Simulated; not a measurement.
Species: At XIX. Configuration: [Kr] 4d10 4f13.75 5s2 5p5 5f0.25 (fractional occupations, a model configuration).

Calculated with a radial shooting solver on a logarithmic mesh with Libxc functionals: scalar-relativistic Kohn-Sham, r2SCAN, spin-polarised, spherical densities, finite nucleus; open shells are filled with parallel spins first (spin-orbit coupling, left out, can overturn this in heavy ions); meta-GGA in the generalised Kohn-Sham scheme; Fermi nuclear charge, rms radius 5.5391 fm.

Energy parts (hartree):
total: -22747.6794
kinetic: 25987.9549
electron-nucleus: -56006.8165
Hartree: 7667.6136
exchange-correlation: -396.4314

Orbitals (lengths in bohr, moments of r in powers of bohr; r(90%) holds 90 % of the orbital's charge):
\begin{tabular}{lrrrr}
orbital & occ. & eigenvalue (hartree) & <1/r> & r(90%) \\ \hline
1s up & 1 & -3541.818 & 107.2 & 0.0281 \\
1s down & 1 & -3541.805 & 107.2 & 0.0281 \\
2s up & 1 & -655.4416 & 25.23 & 0.100 \\
2s down & 1 & -655.4384 & 25.23 & 0.100 \\
2p up & 3 & -559.7555 & 21.86 & 0.0961 \\
2p down & 3 & -559.7470 & 21.86 & 0.0961 \\
3s up & 1 & -171.3624 & 9.359 & 0.243 \\
3s down & 1 & -171.3432 & 9.359 & 0.243 \\
3p up & 3 & -144.0952 & 8.387 & 0.252 \\
3p down & 3 & -144.0739 & 8.388 & 0.252 \\
3d up & 5 & -117.4928 & 7.838 & 0.236 \\
3d down & 5 & -117.4743 & 7.839 & 0.236 \\
4s up & 1 & -51.46887 & 4.054 & 0.517 \\
4s down & 1 & -51.43655 & 4.053 & 0.518 \\
4p up & 3 & -42.46151 & 3.635 & 0.558 \\
4p down & 3 & -42.43099 & 3.634 & 0.558 \\
4d up & 5 & -32.38088 & 3.284 & 0.596 \\
4d down & 5 & -32.34804 & 3.285 & 0.595 \\
4f up & 7 & -21.37354 & 2.936 & 0.634 \\
4f down & 6.75 & -21.33466 & 2.938 & 0.633 \\
5s up & 1 & -20.16113 & 1.859 & 1.04 \\
5s down & 1 & -20.05413 & 1.863 & 1.04 \\
5p up & 3 & -17.22529 & 1.669 & 1.14 \\
5p down & 2 & -17.11416 & 1.671 & 1.14 \\
5d up & 0 & -13.70959 & 1.470 & 1.28 \\
5d down & 0 & -13.59516 & 1.472 & 1.28 \\
6s up & 0 & -10.57089 & 1.045 & 1.82 \\
6s down & 0 & -10.44409 & 1.052 & 1.82 \\
5f up & 0.25 & -10.06834 & 1.238 & 1.52 \\
5f down & 0 & -9.93765 & 1.243 & 1.51 \\
6p up & 0 & -9.35378 & 0.9441 & 1.99 \\
6p down & 0 & -9.21121 & 0.9453 & 2.00 \\
6f up & 0 & -6.29392 & 0.7340 & 2.60 \\
\end{tabular}

The highest occupied level is 5f up at -273.97 eV. The configuration is held as typed, so some empty levels lie below it. The density falls to 0.001 e/bohr^3 at r = 1.87 bohr.

Time and hardware: the run behind this took 0.27 s on one thread (processor not recorded).
